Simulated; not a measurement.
Reactions of CH3BF2Si, SMILES `F[Si]1(F)BC1`.

Isolated molecules relaxed with PBE0-D4/def2-TZVP; ΔE leaves out vibrations. CCSD(T)/CBS is the MP2 limit (def2-TZVPP, def2-QZVPP) plus CCSD(T) − MP2 in def2-TZVPP, frozen cores. This one scheme is used for every species, atoms too. DFT in def2-TZVPP. Open shells (•) are unrestricted, without spin–orbit coupling. Spin–orbit coupling would lower the free atoms: a little for B, C, F, Si. Elements past krypton have def2 core potentials. Bonds to Br, Ge, Hf, Se are less sure, by a few kJ/mol each and by 10 to 20 or more in all where they break to atoms, as the def2 sets lack core-valence functions. Scalar relativity is left out up to krypton. Each species was taken in one conformer, which may not be the lowest.

```
                                                                             reaction  CCSD(T)/CBS(def2) (eV)
`F[Si]1(F)BC1` + `[F][Hf]([F])([Br])[Br]` → `F[Si]1(Br)BC1` + `[F][Hf]([F])([F])[Br]`                       ?
                                         `F[Si]1(F)BC1` + HBr → `F[Si]1(Br)BC1` + H–F                       ?
                                             `F[Si]1(F)BC1` + H₂ → `F[SiH]1BC1` + H–F                    1.27
                                         `F[Si]1(F)BC1` → B• + C• + 2 F• + 3 H• + Si•                   32.69
          `F[Si]1(F)BC1` + `[CH3][GeH2][SeH]` → `F[SiH]1BC1` + `[CH3][GeH]([F])[SeH]`                    0.78
                                 `F[Si]1(F)BC1` + `C1=CN1` → `F[SiH]1BC1` + `FC1=CN1`                    2.51
```

Q: Fill in the missing values. (Best estimate.)

A: The calculation gave: `F[Si]1(F)BC1` + `[F][Hf]([F])([Br])[Br]` → `F[Si]1(Br)BC1` + `[F][Hf]([F])([F])[Br]`: +0.29 eV; `F[Si]1(F)BC1` + HBr → `F[Si]1(Br)BC1` + H–F: +0.42 eV.

Largest T1 diagnostic: 0.014, for `[F][Hf]([F])([F])[Br]`.

Wall-clock times of runs on species here (2 to 9 atoms): CCSD(T)/def2-QZVPP single point (3 runs), 0.15 to 6.5 s each on 2 threads; MP2/def2-QZVPP single point (9 runs), 4.4 to 30 s each on 2 to 4 threads; PBE0-D4/def2-TZVP relaxation (12 runs), 0.15 to 42 s each on 2 to 4 threads; PBE0-D4/def2-TZVP vibrational analysis (11 runs), 0.15 s to 3 min each on 2 to 4 threads. They ran on various AMD EPYC, Arm Neoverse and Intel Xeon processors (where recorded). Some hosts were shared with other jobs. The program was a development build.
